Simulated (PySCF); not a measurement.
Computed IR spectrum (relative IR intensity) of a molecule C2H9FOSi2. Coordinates come from a B3LYP-D3(BJ)/def2-SVP optimisation. The values are those of a single conformer. Method: B3LYP-D3(BJ)/def2-SVP (PySCF). Frequencies are harmonic and unscaled.

Lines under 2 % of the strongest are left out, and lines within 2 cm⁻¹ are merged.

```tsv
ν (cm⁻¹)	relative intensity
287	2.5
343	4.4
450	2.8
710	4.5
757	8.5
809	100
835	2.6
884	6.1
897	22
913	33
943	16
1143	61
1208	24
1267	2.0
2197	21
2205	29
2210	37
2995	16
3071	8.2
3111	6.2
```

**Question.** Which molecule gave these data?
(A) O[C@H]([SiH3])[C@H](F)[SiH3]
(B) C[Si@H](O)[C@H](F)[SiH3]
(C) O[C@@H](C[SiH3])[SiH2]F
(D) CO[Si@H](F)[SiH2]C

**Answer.** D, CO[Si@H](F)[SiH2]C
